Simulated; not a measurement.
Relaxation of H8O2Si3 (intended: SMILES O[SiH2][SiH2]O[SiH3]; all coordinates scaled by 1.40). Method: PBE0/def2-TZVP, restricted.

Input:
```yaml
crystal:
  periodic: [false, false, false]
  atoms:
    - { symbol: O, position_ang: [4.5348, 0.4068, -1.1405] }
    - { symbol: Si, position_ang: [2.9971, -0.1371, 0.6236] }
    - { symbol: Si, position_ang: [0.0682, 0.0276, -0.4551] }
    - { symbol: O, position_ang: [-1.4567, -0.5184, 1.3267] }
    - { symbol: Si, position_ang: [-3.6635, -0.355, 0.3773] }
    - { symbol: H, position_ang: [4.2781, 1.738, -1.4305] }
    - { symbol: H, position_ang: [3.2301, 1.1929, 2.1779] }
    - { symbol: H, position_ang: [3.3692, -2.0475, 1.2933] }
    - { symbol: H, position_ang: [-0.1364, -1.3118, -2.0076] }
    - { symbol: H, position_ang: [-0.2753, 1.9444, -1.1289] }
    - { symbol: H, position_ang: [-3.8775, -1.6964, -1.1724] }
    - { symbol: H, position_ang: [-4.0152, 1.5624, -0.2912] }
    - { symbol: H, position_ang: [-5.0529, -0.8058, 1.8274] }
basis:
  gaussian: { orbitals: def2-TZVP }
hamiltonian:
  xc: pbe0
magnetization:
  spin_polarized: false
relax:
  f_tol: 0.004
  max_steps: 150
  escape_saddle: false
```

Output:

```
[...]
the calculation of the forces begins
reference -27848.41099293 eV, -1023.4102276593 hartree; 33, 33 occupied and 188, 188 virtual orbitals, 1458 factors
relax step  17: F+E_penalty+E_count = -27848.41095208 eV  Δ(F+E_penalty+E_count) = -8.148e-5 eV  max|allowed force component| = 1.998e-2 eV/Å  Δτ_max = 0.0034 Å  (24 SCF iters, accepted)
these checks for a lower state are left out or cut short: starts, cluster_reference, orbital_swaps, neighbouring_geometries, increment
integrals: 0.16 GiB planned
1458 factors; their error is unknown
mean field: 1.39 GiB planned
mean field -27848.41207734 eV, -1023.4102675104 hartree, gradient 8.9e-6 eV, S^2 0.000000; 0 other end points of the search recorded, 0 dependent functions left out
the calculation of the forces begins
reference -27848.41211823 eV, -1023.4102690132 hartree; 33, 33 occupied and 188, 188 virtual orbitals, 1458 factors
relax step  18: F+E_penalty+E_count = -27848.41207734 eV  Δ(F+E_penalty+E_count) = -1.125e-3 eV  max|allowed force component| = 1.028e-2 eV/Å  Δτ_max = 0.0324 Å  (30 SCF iters, accepted)
these checks for a lower state are left out or cut short: starts, cluster_reference, orbital_swaps, neighbouring_geometries, increment
integrals: 0.16 GiB planned
1458 factors; their error is unknown
mean field: 1.38 GiB planned
mean field -27848.40723768 eV, -1023.4100896564 hartree, gradient 8.8e-6 eV, S^2 0.000000; 0 other end points of the search recorded, 0 dependent functions left out
the calculation of the forces begins
reference -27848.40727863 eV, -1023.4100911611 hartree; 33, 33 occupied and 188, 188 virtual orbitals, 1458 factors
relax step  19: F+E_penalty+E_count = -27848.40723768 eV  Δ(F+E_penalty+E_count) = +4.840e-3 eV  max|allowed force component| = 2.715e-1 eV/Å  Δτ_max = 0.0436 Å  (30 SCF iters, rejected (line search))
these checks for a lower state are left out or cut short: starts, cluster_reference, orbital_swaps, neighbouring_geometries, increment
integrals: 0.16 GiB planned
1458 factors; their error is unknown
mean field: 1.39 GiB planned
mean field evaluation 160: about -27848.4124 eV, gradient 8.9e-6 eV
mean field -27848.41237810 eV, -1023.4102785633 hartree, gradient 8.9e-6 eV, S^2 0.000000; 0 other end points of the search recorded, 0 dependent functions left out
the calculation of the forces begins
reference -27848.41241901 eV, -1023.4102800668 hartree; 33, 33 occupied and 188, 188 virtual orbitals, 1458 factors
relax step  20: F+E_penalty+E_count = -27848.41237810 eV  Δ(F+E_penalty+E_count) = -3.008e-4 eV  max|allowed force component| = 4.365e-3 eV/Å  Δτ_max = 0.0218 Å  (31 SCF iters, accepted)
these checks for a lower state are left out or cut short: starts, cluster_reference, orbital_swaps, neighbouring_geometries, increment
integrals: 0.16 GiB planned
1458 factors; their error is unknown
mean field: 1.38 GiB planned
mean field -27848.41253732 eV, -1023.4102844147 hartree, gradient 8.9e-6 eV, S^2 0.000000; 0 other end points of the search recorded, 0 dependent functions left out
the calculation of the forces begins
reference -27848.41257831 eV, -1023.4102859208 hartree; 33, 33 occupied and 188, 188 virtual orbitals, 1458 factors
relax step  21: F+E_penalty+E_count = -27848.41253732 eV  Δ(F+E_penalty+E_count) = -1.592e-4 eV  max|allowed force component| = 1.724e-2 eV/Å  Δτ_max = 0.0363 Å  (30 SCF iters, accepted)
these checks for a lower state are left out or cut short: starts, cluster_reference, orbital_swaps, neighbouring_geometries, increment
integrals: 0.16 GiB planned
1458 factors; their error is unknown
mean field: 1.38 GiB planned
mean field -27848.41253270 eV, -1023.4102842449 hartree, gradient 8.8e-6 eV, S^2 0.000000; 0 other end points of the search recorded, 0 dependent functions left out
the calculation of the forces begins
reference -27848.41257371 eV, -1023.4102857517 hartree; 33, 33 occupied and 188, 188 virtual orbitals, 1458 factors
relax step  22: F+E_penalty+E_count = -27848.41253270 eV  Δ(F+E_penalty+E_count) = +4.621e-6 eV  max|allowed force component| = 1.676e-2 eV/Å  Δτ_max = 0.0137 Å  (32 SCF iters, rejected (line search))
these checks for a lower state are left out or cut short: starts, cluster_reference, orbital_swaps, neighbouring_geometries, increment
integrals: 0.16 GiB planned
1458 factors; their error is unknown
mean field: 1.38 GiB planned
mean field -27848.41258969 eV, -1023.4102863391 hartree, gradient 8.9e-6 eV, S^2 0.000000; 0 other end points of the search recorded, 0 dependent functions left out
the calculation of the forces begins
reference -27848.41263067 eV, -1023.4102878452 hartree; 33, 33 occupied and 188, 188 virtual orbitals, 1458 factors
relax step  23: F+E_penalty+E_count = -27848.41258969 eV  Δ(F+E_penalty+E_count) = -5.237e-5 eV  max|allowed force component| = 6.451e-3 eV/Å  Δτ_max = 0.0067 Å  (33 SCF iters, accepted)
these checks for a lower state are left out or cut short: starts, cluster_reference, orbital_swaps, neighbouring_geometries, increment
integrals: 0.16 GiB planned
1458 factors; their error is unknown
mean field: 1.38 GiB planned
mean field -27848.41261365 eV, -1023.4102872195 hartree, gradient 8.9e-6 eV, S^2 0.000000; 0 other end points of the search recorded, 0 dependent functions left out
the calculation of the forces begins
reference -27848.41265463 eV, -1023.4102887258 hartree; 33, 33 occupied and 188, 188 virtual orbitals, 1458 factors
relax step  24: F+E_penalty+E_count = -27848.41261365 eV  Δ(F+E_penalty+E_count) = -2.395e-5 eV  max|allowed force component| = 1.881e-3 eV/Å  Δτ_max = 0.0076 Å  (32 SCF iters, accepted)
these checks for a lower state are left out or cut short: starts, cluster_reference, orbital_swaps, neighbouring_geometries, increment
integrals: 0.16 GiB planned
1458 factors; their error is unknown
mean field: 1.38 GiB planned
mean field evaluation 192: about -27848.4126 eV, gradient 3.2e-5 eV
mean field -27848.41262366 eV, -1023.4102875876 hartree, gradient 8.9e-6 eV, S^2 0.000000; 0 other end points of the search recorded, 0 dependent functions left out
the calculation of the forces begins
reference -27848.41266467 eV, -1023.4102890945 hartree; 33, 33 occupied and 188, 188 virtual orbitals, 1458 factors
relax step  25: F+E_penalty+E_count = -27848.41262366 eV  Δ(F+E_penalty+E_count) = -1.002e-5 eV  max|allowed force component| = 3.912e-3 eV/Å  Δτ_max = 0.0108 Å  (31 SCF iters, accepted)
these checks for a lower state are left out or cut short: starts, cluster_reference, orbital_swaps, neighbouring_geometries, increment
integrals: 0.16 GiB planned
1458 factors; their error is unknown
mean field: 1.38 GiB planned
mean field -27848.41262821 eV, -1023.4102877548 hartree, gradient 1.2e-5 eV, S^2 0.000000; 0 other end points of the search recorded, 0 dependent functions left out
the calculation of the forces begins
reference -27848.41266923 eV, -1023.4102892620 hartree; 33, 33 occupied and 188, 188 virtual orbitals, 1458 factors
relax step  26: F+E_penalty+E_count = -27848.41262821 eV  Δ(F+E_penalty+E_count) = -4.548e-6 eV  max|allowed force component| = 3.890e-3 eV/Å  Δτ_max = 0.0066 Å  (24 SCF iters, accepted)
integrals: 0.16 GiB planned
1458 factors; their error is unknown
mean field: 1.38 GiB planned
mean field -27848.41262821 eV, -1023.4102877548 hartree, gradient 2.1e-5 eV, S^2 0.000000; 1 other end points of the search recorded, 0 dependent functions left out
the calculation of the forces begins
reference -27848.41266923 eV, -1023.4102892620 hartree; 33, 33 occupied and 188, 188 virtual orbitals, 1458 factors
Total energy: -27848.41266923 eV, -1023.4102892620 hartree
Atom 0 at     3.442193     0.278557    -0.442394 Å, force     0.000446     0.000193     0.000676 eV/Å
Atom 1 at     2.122529    -0.097370     0.484824 Å, force     0.001028     0.001737    -0.003890 eV/Å
Atom 2 at     0.124223     0.126929    -0.739811 Å, force    -0.000236    -0.001075     0.001548 eV/Å
Atom 3 at    -1.147535    -0.087254     0.277543 Å, force     0.002696    -0.000355     0.000737 eV/Å
Atom 4 at    -2.766526    -0.278918     0.407364 Å, force    -0.002531     0.001036    -0.001559 eV/Å
Atom 5 at     3.522708     1.180964    -0.753551 Å, force    -0.001281    -0.001517     0.000208 eV/Å
Atom 6 at     2.046357     0.768028     1.698833 Å, force    -0.000634     0.000229     0.001826 eV/Å
Atom 7 at     2.329128    -1.501697     0.918981 Å, force    -0.000152     0.000253    -0.000365 eV/Å
Atom 8 at     0.050060    -0.860498    -1.854926 Å, force     0.000349     0.000051    -0.000509 eV/Å
Atom 9 at     0.050848     1.485218    -1.357961 Å, force     0.000081    -0.000100     0.000451 eV/Å
Atom 10 at    -3.236636    -1.336633    -0.525952 Å, force     0.000115    -0.000134     0.000273 eV/Å
Atom 11 at    -3.461185     0.994898     0.083899 Å, force     0.000414    -0.000228    -0.000058 eV/Å
Atom 12 at    -3.076163    -0.672123     1.803151 Å, force    -0.000293    -0.000090     0.000661 eV/Å
Dipole moment:    -0.069354     0.249053    -0.069544 e Å
```

Vibrations at the relaxed geometry, end of the output:

```
Atom 5 at     3.522708     1.180964    -0.753551 Å, force    -0.001275    -0.001515     0.000214 eV/Å
Atom 6 at     2.046356     0.768027     1.698833 Å, force    -0.000631     0.000222     0.001833 eV/Å
Atom 7 at     2.329128    -1.501697     0.918981 Å, force    -0.000126     0.000260    -0.000366 eV/Å
Atom 8 at     0.050060    -0.860498    -1.854926 Å, force     0.000355     0.000051    -0.000508 eV/Å
Atom 9 at     0.050848     1.485218    -1.357961 Å, force     0.000059    -0.000103     0.000428 eV/Å
Atom 10 at    -3.236636    -1.336633    -0.525952 Å, force     0.000112    -0.000137     0.000276 eV/Å
Atom 11 at    -3.461185     0.994897     0.083899 Å, force     0.000410    -0.000225    -0.000053 eV/Å
Atom 12 at    -3.076163    -0.672123     1.803151 Å, force    -0.000289    -0.000086     0.000667 eV/Å
Dipole moment:    -0.069354     0.249053    -0.069543 e Å
Vibrations: 19.44 36.40 49.38 54.94 125.14 187.78 212.62 349.50 447.05 590.27 611.59 705.52 721.92 732.05 749.90 807.28 827.88 895.90 911.54 943.02 951.71 953.79 957.40 986.39 1113.43 2176.08 2187.96 2193.86 2222.78 2224.51 2236.16 2244.95 3924.84 cm⁻¹, zero-point energy 2.129613 eV
```

Outcome: the intended bonds are there; very flat minimum (lowest mode 19 cm⁻¹; its symmetry is not resolved). Another start of this set ends 31.7 kcal/mol lower at this level ([SiH3]O[SiH2]O[SiH3]; C2). Bonds are judged by distance (1.2 times the sum of covalent radii, 1.32 for bridging hydrogen, 1.5 where pieces are held stiffly; atoms across a flat four-ring of two O, N, S or halogen bridges, and doubly bridged s-block atoms, are not joined).
